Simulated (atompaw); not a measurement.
# Scattering properties, PAW (atompaw) potential for lawrencium

* Element: lawrencium
* Generator: atompaw 4.2.0.5
* Type: PAW
* Functional: PBE
* Relativity: scalar-relativistic
* Frozen core: [Xe] 4f14 5d10
* Valence charge: 25
* Reference configuration: 5f14 6s2 6p6 6d0 7s0 7p0 (charge +3)
* Partial waves: 6s (bound): rc 1.80 bohr; 7s (bound, empty): rc 1.80 bohr; 6p (bound): rc 2.05 bohr; 7p (bound, empty): rc 2.85 bohr; 6d (bound, empty): rc 2.80 bohr; 6d channel at -1.3 Ry: rc 2.80 bohr; 5f (bound): rc 1.50 bohr; 5f channel at 2.2 Ry: rc 1.50 bohr
* Local potential: bessel scheme, radius 2.60 bohr
* Core correction: smooth core density matched at 1.95 bohr
* Augmentation charge: besselshape compensation charge, radius 2.45 bohr; PAW radius 2.85 bohr; waves and projectors: custom polynom vanderbiltortho

The phase is arctan(r·u′/u) with u = r·R(r), unwrapped; energies in Ry, scanned from -9 to 5 Ry. A pole is an energy at which the radial function vanishes at the test radius. The pseudo phase is shifted by a multiple of π to meet the all-electron one at the reference energy, and phase errors are pseudo minus all-electron; the curves can meet again beyond the range given. Levels narrower than the energy grid can be missing from the lists of poles.

```tsv
channel	radius (bohr)	reference energy (Ry)	poles, all-electron	poles, pseudo	unbroken range about the reference energy with phases within 0.05 rad	phase error 1 Ry above the reference energy (rad)
s	2.85	-1.88	-7.11, 0.05	-7.11, 0.03	below 2.6	-0.001
p	2.85	-1.29	-3.95, 2.21	-3.95, 2.17	the whole range	-0.001
d	2.85	-1.74	-1.02	-1.02	below 1.5	+0.000
f	2.85	-2.76	-2.73, 2.18	-2.73, 2.18	below -0.4	+0.004
```

Phases in the s channel:

```csv
E (Ry),all-electron,pseudo
-9.00,1.431,1.431
-8.76,1.428,1.427
-8.52,1.424,1.424
-8.28,1.421,1.421
-8.04,1.416,1.416
-7.80,1.411,1.411
-7.56,1.403,1.403
-7.32,1.385,1.385
-7.08,-1.662,-1.662
-6.84,-1.726,-1.726
-6.60,-1.737,-1.737
-6.36,-1.745,-1.745
-6.12,-1.753,-1.753
-5.88,-1.760,-1.760
-5.64,-1.768,-1.768
-5.40,-1.777,-1.777
-5.16,-1.787,-1.787
-4.92,-1.798,-1.798
-4.68,-1.811,-1.811
-4.44,-1.827,-1.827
-4.20,-1.845,-1.845
-3.96,-1.867,-1.867
-3.72,-1.895,-1.895
-3.48,-1.931,-1.931
-3.24,-1.980,-1.981
-3.00,-2.051,-2.051
-2.76,-2.159,-2.160
-2.52,-2.345,-2.345
-2.28,-2.694,-2.694
-2.04,-3.291,-3.291
-1.80,-3.876,-3.877
-1.56,-4.213,-4.213
-1.32,-4.393,-4.394
-1.08,-4.501,-4.501
-0.84,-4.572,-4.572
-0.60,-4.623,-4.623
-0.36,-4.662,-4.663
-0.12,-4.693,-4.694
0.12,-4.720,-4.722
0.36,-4.744,-4.746
0.60,-4.765,-4.768
0.84,-4.786,-4.790
1.08,-4.807,-4.812
1.32,-4.829,-4.836
1.56,-4.852,-4.861
1.80,-4.878,-4.891
2.04,-4.908,-4.927
2.28,-4.945,-4.972
2.52,-4.991,-5.035
2.76,-5.055,-5.128
3.00,-5.147,-5.283
3.24,-5.294,-5.577
3.48,-5.554,-6.146
3.72,-6.028,-6.827
3.96,-6.650,-7.230
4.20,-7.095,-7.434
4.44,-7.336,-7.548
4.68,-7.474,-7.621
4.92,-7.561,-7.672
```

Timing: the atompaw run behind this took 20 s on one thread (processor not recorded).
